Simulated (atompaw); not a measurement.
Building the PAW (atompaw) potential for samarium (Sm) (PBE, scalar-relativistic).

atompaw 4.2.0.5 input, output lines left out:

```
Sm 62
GGA-PBE scalarrelativistic loggrid 2001 logderivrange -5 5 251
6 6 5 4 0 0
6 1 0
5 2 0
4 3 6
0 0 0
c
c
c
c
v
v
c
c
c
v
v
c
c
v
v
3
3.00 2.25 2.90 2.80
n
n
y
4.8
n
y
5.2
n
custom rrkj gramschmidtortho sinc
4 0 troulliermartins
1.80
2.00
2.45
3.00
3.00
3.00
1.35
1.35
```

All-electron outer shells of the reference configuration (PBE, scalar-relativistic, ld1.x):

| shell | level (eV) | outermost node (bohr) | outermost maximum (bohr) |
| --- | --- | --- | --- |
| 4p | -247.47 | 0.30 | 0.56 |
| 4d | -128.80 | 0.28 | 0.59 |
| 5s | -43.27 | 0.69 | 1.27 |
| 5p | -23.23 | 0.73 | 1.43 |
| 6s | -3.58 | 1.70 | 3.66 |
| 4f | -2.47 | – | 0.61 |
| 5d | -1.68 | 0.84 | 2.17 |
| 6p | -1.21 | 2.06 | 4.94 |

(1) Does this generation succeed?

Results:

(1) No. atompaw 4.2.0.5 stopped with "atompaw: The overlap operator has at least one negative eigenvalue!": the overlap operator built from these waves and projectors is not positive definite.

The atompaw run behind this lasted 12 s of wall time on one thread (processor not recorded).
